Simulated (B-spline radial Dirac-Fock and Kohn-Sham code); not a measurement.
**Ionisation of each subshell: Bk⁴²⁺**

System: Bk⁴²⁺, [Kr] 4d10 4f9; nuclear rms radius 5.8153 fm (A = 247).

The computed values come from a radial atomic solver: multi-electron Dirac-Fock with separately optimised hole states, Breit and Lamb-shift corrections added in first order. Correlation energy is missing from these numbers. Energies are counted from the vacuum level.

All terms are in eV, carry their sign (relaxation lowers the binding energy) and add up to the binding energy; ⟨r⟩ is the mean radius of the orbital in the initial state.

| subshell | −ε (Koopmans) | relaxation | Gaunt | retardation | QED | binding energy | ⟨r⟩ (bohr) |
| --- | --- | --- | --- | --- | --- | --- | --- |
| K (1s) | 134231.5 | -85.31 | -640.19 | 62.16 | -310.01 | 133258.1 | 0.013 |
| L1 (2s) | 27125.9 | -42.25 | -81.13 | 6.50 | -53.23 | 26955.8 | 0.052 |
| L2 (2p1/2) | 26240.8 | -48.29 | -135.65 | 12.42 | -5.68 | 26063.5 | 0.042 |
| L3 (2p3/2) | 21235.7 | -41.32 | -83.85 | 20.53 | -7.35 | 21123.7 | 0.053 |
| M1 (3s) | 8250.6 | -16.81 | -17.38 | 1.48 | -12.64 | 8205.2 | 0.135 |
| M2 (3p1/2) | 7849.0 | -18.32 | -28.31 | 2.14 | -1.79 | 7802.7 | 0.127 |
| M3 (3p3/2) | 6659.5 | -15.15 | -17.28 | 4.38 | -2.09 | 6629.4 | 0.146 |
| M4 (3d3/2) | 6039.3 | -18.38 | -13.07 | 1.34 | 0.76 | 6010.0 | 0.125 |
| M5 (3d5/2) | 5806.9 | -17.33 | -9.49 | 1.46 | 0.19 | 5781.7 | 0.131 |
| N1 (4s) | 3300.8 | -3.42 | -5.07 | 0.50 | -3.68 | 3289.1 | 0.286 |
| N2 (4p1/2) | 3115.2 | -3.64 | -7.96 | 0.64 | -0.50 | 3103.8 | 0.283 |
| N3 (4p3/2) | 2769.6 | -2.71 | -4.72 | 1.29 | -0.61 | 2762.9 | 0.315 |
| N4 (4d3/2) | 2477.0 | -3.07 | -3.25 | 0.37 | 0.19 | 2471.3 | 0.306 |
| N5 (4d5/2) | 2412.0 | -2.77 | -2.29 | 0.41 | 0.04 | 2407.4 | 0.315 |
| N6,7 (4f) | 2039.6 | -3.44 | -0.72 | 0.09 | 0.15 | 2035.7 | 0.295 |

For the deepest level, K (1s), the Breit terms make up -0.434 % of the binding energy, QED -0.233 % and orbital relaxation -0.064 %.

Going to the tabulated ground configuration of the next ion removes an electron from N6,7 (4f), computed at 2035.7 eV. NIST lists 1970 ± 100 eV as the ionisation energy of this species (theoretical), -65.67 eV from the computed value, within the stated uncertainty.
